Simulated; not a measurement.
Problem. Spin polarisation of the 5f11 shell in Es2+. Start: [Rn] 5f(up 5.5, down 5.5); electrons of 5f are moved from spin down to spin up, other shells keep equal spins. All-electron calculation, non-relativistic Kohn-Sham, LDA (Slater exchange, Perdew-Wang correlation), spin-polarised, spherical densities, point nucleus. Program: a radial shooting solver on a logarithmic mesh with Libxc functionals. Estimate the energy gained and the exchange splitting at a moment of 3 Bohr magnetons.

Solution. At moment 3 the spin-polarisation energy is -1.280 eV and the 5f exchange splitting 1.707 eV, that is 0.569 eV per Bohr magneton; E = -I m^2/4 would give I = 0.569 eV.

Cost: two timed runs behind this needed 0.2 s of wall time each, on one thread (processor not recorded).
